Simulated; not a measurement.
Correlation energies from several functionals, in hartree. Species: No+ [Rn] 5f14 7s1; Ra2+ [Rn]; Ra76+ [Ne] 3s2. All-electron calculation, non-relativistic Kohn-Sham, PBE, spin-polarised, spherical densities, point nucleus. Program: a radial shooting solver on a logarithmic mesh with Libxc functionals. Every spin shell is full or empty, so the densities are truly spherical. Functionals are evaluated on that one density, not self-consistently.

functional      No+     Ra2+     Ra76+
PW92        -10.936  -9.1254   -1.7026
PZ          -10.949  -9.1364   -1.7105
Wigner      -5.4703  -4.6659  -0.67089
Chachiyo    -10.826  -9.0294   -1.6960
PBE         -6.5924  -5.3955  -0.51287
PBEsol      -7.3349  -6.0316  -0.62312
LYP         -5.6243  -4.7184  -0.62094
P86         -7.3738  -6.0623   -1.1120
AM05        -10.361  -8.6126   -1.5391
OP (B88)    -5.5457  -4.6355  -0.61654
TPSS        -6.5871  -5.3931  -0.51823
revTPSS     -6.6330  -5.4366  -0.52410
SCAN        -6.6614  -5.4160  -0.53905
r2SCAN      -6.6668  -5.4371  -0.54471

Cost: 3 timed runs behind this needed 0.15 to 0.53 s of wall time each, on one thread (processor not recorded).
